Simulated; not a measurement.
`C=C(Br)N[SiH3]` + PH₃ → `[SiH3]P` + `C=C(N)Br`  (ligand exchange at the Si–N bond)

Computed with an electronic-structure code on PBE0-D4/def2-TZVP structures; ΔE is electronic, products minus reactants. CCSD(T)/CBS is the MP2 limit (def2-TZVPP, def2-QZVPP) plus CCSD(T) − MP2 in def2-TZVPP, frozen cores. This one scheme is used for every species. DFT in def2-TZVPP. For Br outer-core shells are correlated without core-valence functions, which leaves a few kJ/mol of doubt a bond. Scalar relativity is left out up to krypton. One conformer a species, not always the lowest.

| level | ΔE (kcal/mol) |
| --- | --- |
| PBE0-D4 | 4.6 |
| MP2/def2-TZVPP | 8.7 |

Q: What does CCSD(T)/CBS give? (Estimate.)

A: The calculation gave: +7.5 kcal/mol. The listed levels differ from it by -2.9, 1.2 kcal/mol.

Largest T1 diagnostic among the species: 0.013.

From PBE to PBE0 (25 % exact exchange), in def2-TZVPP and without D4, ΔE moves by +0.8 kcal/mol. The D4 term adds +1.2 kcal/mol with B3LYP and +0.7 kcal/mol with PBE0; it sums over pairs of atoms, weighted by their polarisabilities, and B3LYP, whose exchange is more repulsive, gets the larger term.

B3LYP here is the variant with VWN-RPA as its local correlation; programs differ in this.

CCSD(T)/CBS has its own doubt, a few kJ/mol and more with outer-core shells, so smaller differences from it don't rank the levels.

Wall times of runs on species here (4 to 11 atoms): PBE0-D4/def2-TZVPP single point (4 runs), 0.65 to 4.9 s each on 2 to 4 threads; PBE0-D4/def2-TZVP vibrational analysis (3 runs), 8.5 s to 2.6 min each on 2 threads. The processor was Arm Neoverse V1 (where recorded). Some hosts were shared with other jobs. The program was a development build.
